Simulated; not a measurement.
A set of 12 reactions (substitution), with CCSD(T)/CBS values in kJ/mol:

```
                                                                                      reaction     ΔE
                           `C[CH2][Al]([OH])[F]` + `CC(C)N` → `CNC(C)C` + `[CH3][Al]([OH])[F]`   14.8
                                                 `FC1O[SiH2]1` + `CBO` → `CBOC1O[SiH2]1` + H–F   -6.6
`C/C=C\CCC` + `C[N](C)[Hf]([OH])([Cl])[N](C)C` → `CC[O][Hf]([Cl])([N](C)C)[N](C)C` + `C/C=C\C`   33.4
                                                   `CC1=NC1C` + `N=CS` → `C/N=C/S` + `CC1=NC1`   34.9
                                                       `CNC(N)O` + `BNC` → `BN(C)C` + `NC(N)O`   -3.3
                                                         `C=NC(=N)S` + H–F → `N=C(F)S` + `C=N`   36.5
                                                         `C#COC(C)O` + NH₃ → `CC(N)O` + `C#CO`   10.3
                                         `FCO[SiH2][SiH3]` + `CCO` → `CCOCF` + `O[SiH2][SiH3]`  -18.9
                                                           `BC(F)F` + `OCF` → `FCOC(F)F` + BH₃    8.8
                                                    `B/C=N/C` + `C[SeH]` → `C/N=C\[Se]C` + BH₃   22.3
                                       `CCC[SiH2]Cl` + `COC(=O)O` → `CCOC(=O)OC` + `C[SiH2]Cl`   23.1
                `CC(=N)C[SiH3]` + `[SH][SnH]([Cl])[Cl]` → `C[S][SnH]([Cl])[Cl]` + `N=CC[SiH3]`   29.6
```

Program: an electronic-structure code. Geometries: PBE0-D4/def2-TZVP. ΔE: electronic, gas phase. CBS: MP2 limit from def2 TZ/QZ plus the TZ coupled-cluster correction, frozen cores. This one scheme is used for every species. Double bonds are as drawn, so ΔE can hold a change between cis and trans. DFT in def2-TZVPP. B3LYP here is the variant with VWN-RPA as its local correlation; programs differ in this. def2 core potentials past Kr. For Hf, Se, Sn outer-core shells are correlated without core-valence functions, which leaves a few kJ/mol of doubt a bond. Scalar relativity is left out up to krypton. Each species was taken in one conformer, which may not be the lowest.

Problem. Give the mean, mean absolute and largest difference (level minus CCSD(T)/CBS, kJ/mol) for: r2SCAN-D4, PBE0-D4, B3LYP-D4, ωB97X-V, ωB97M-V, r2SCAN, B3LYP, HF/def2-TZVPP, MP2/def2-TZVPP, CCSD/def2-TZVPP, CCSD(T)/def2-TZVPP, HF/CBS(def2), MP2/CBS(def2), CCSD/CBS(def2). (Best estimate.)

Solution. Computed: 
```tsv
level	mean	mean absolute	largest
r2SCAN-D4	-1.5	4.7	-13.7
PBE0-D4	0.0	2.4	7.4
B3LYP-D4	-1.3	4.2	-10.6
ωB97X-V	-1.0	4.7	-15.1
ωB97M-V	-0.1	3.8	-14.6
r2SCAN	-1.3	4.8	-15.4
B3LYP	-1.1	6.7	-20.8
HF/def2-TZVPP	-1.3	9.5	-25.1
MP2/def2-TZVPP	-0.3	3.0	-9.5
CCSD/def2-TZVPP	-0.5	3.1	-8.3
CCSD(T)/def2-TZVPP	-0.9	2.3	-6.7
HF/CBS(def2)	-1.4	9.5	-25.4
MP2/CBS(def2)	0.6	3.8	11.5
CCSD/CBS(def2)	0.5	1.4	4.6
```

The largest T1 diagnostic in the set is 0.015, for `FC1O[SiH2]1` (customary mark 0.02).

CCSD(T)/CBS is a level of theory with its own doubt, and the functionals carry their triple-zeta basis error, so these figures describe this set and don't rank the functionals.

Wall-clock times of runs on species here (2 to 28 atoms): PBE0-D4/def2-TZVPP single point (46 runs), 0.15 to 12 s each on 2 to 11 threads, plus one NVIDIA H100 GPU for 4 of the runs; r2SCAN-D4/def2-TZVPP single point (46 runs), 0.5 to 10 s each on 2 to 11 threads, plus one NVIDIA H100 GPU for 4 of the runs; wB97X-V/def2-TZVPP single point (46 runs), 0.4 to 17 s each on 2 to 11 threads, plus one NVIDIA H100 GPU for 4 of the runs; wB97M-V/def2-TZVPP single point (46 runs), 0.55 to 26 s each on 2 to 11 threads, plus one NVIDIA H100 GPU for 4 of the runs; PBE0-D4/def2-TZVP relaxation (46 runs), 0.76 s to 2.3 min each on 2 to 11 threads, plus one NVIDIA H100 GPU for 5 of the runs; PBE0-D4/def2-TZVP vibrational analysis (33 runs), 1.2 s to 6.3 min each on 2 to 4 threads, plus one NVIDIA H100 GPU for one of the runs. They ran on various AMD EPYC, Arm Neoverse and Intel Xeon processors (where recorded). Some hosts and some GPUs were shared with other jobs. The program was a development build.
